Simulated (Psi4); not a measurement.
Psi4 input (wB97X-D/6-311+G**):

```
memory 1500 MB

molecule {
-1 1
F     0.09702300   -0.21372000   -0.65924500
F     1.90222700   -0.51284700    0.82747100
H     1.11829000   -0.37846200    0.19861200
F    -2.00182400    0.73223600   -0.15074000
H    -1.09512800    0.32744300   -0.35598800
symmetry c1
no_reorient
no_com
}

set {
  basis 6-311+G**
  reference rks
  scf_type pk
  dft_radial_points 99
  dft_spherical_points 590
  e_convergence 1e-8
  d_convergence 1e-7
  maxiter 150
}

e = energy('wb97x-d')
print_out(f'\nFINAL {e:.10f} DIPOLE {variable("CURRENT DIPOLE")[0]:.6f} {variable("CURRENT DIPOLE")[1]:.6f} {variable("CURRENT DIPOLE")[2]:.6f}\n')
```

From the output:

```
      55A      4.117587    56A      4.117791    57A      4.131072
      58A      4.134681    59A      4.299080    60A      4.323102
      61A      4.338409    62A      4.340034    63A      4.476960
      64A      4.505623    65A      5.168294    66A      5.175622
      67A      6.582362    68A      6.583539    69A      6.602714
      70A      6.606591    71A      6.667498    72A      6.677918
      73A      6.714452    74A      7.069685    75A      7.219078
      76A     67.116506    77A     67.142571    78A     67.238604

    Final Occupation by Irrep:
              A
    DOCC [    15 ]
    NA   [    15 ]
    NB   [    15 ]

  @RKS Final Energy:  -300.88343254057628

   => Energetics <=

    Nuclear Repulsion Energy =             66.0988501220286651
    One-Electron Energy =                -559.6799425558650682
    Two-Electron Energy =                 215.5476122034332036
    DFT Exchange-Correlation Energy =     -22.8493688730380278
    Empirical Dispersion Energy =          -0.0005834371350558
    VV10 Nonlocal Energy =                  0.0000000000000000
    Total Energy =                       -300.8834325405762229

Computation Completed

Properties will be evaluated at   0.000000,   0.000000,   0.000000 [a0]

Properties computed using the SCF density matrix

 Multipole Moments:

 ------------------------------------------------------------------------------------
     Multipole            Electronic (a.u.)      Nuclear  (a.u.)        Total (a.u.)
 ------------------------------------------------------------------------------------

 L = 1.  Multiply by 2.5417464519 to convert [e a0] to [Debye]
 Dipole X            :          0.0067221           -0.0000076            0.0067145
 Dipole Y            :         -0.0147914            0.0000038           -0.0147876
 Dipole Z            :         -0.0456104           -0.0000038           -0.0456142
 Magnitude           :                                                    0.0484192

 ------------------------------------------------------------------------------------

FINAL -300.8834325406 DIPOLE 0.006715 -0.014788 -0.045614

*** Psi4 exiting successfully. Buy a developer a beer!
```

The dipole moment of an ion depends on the origin.

The geometry given is a B3LYP-D3(BJ)/def2-TZVP minimum.
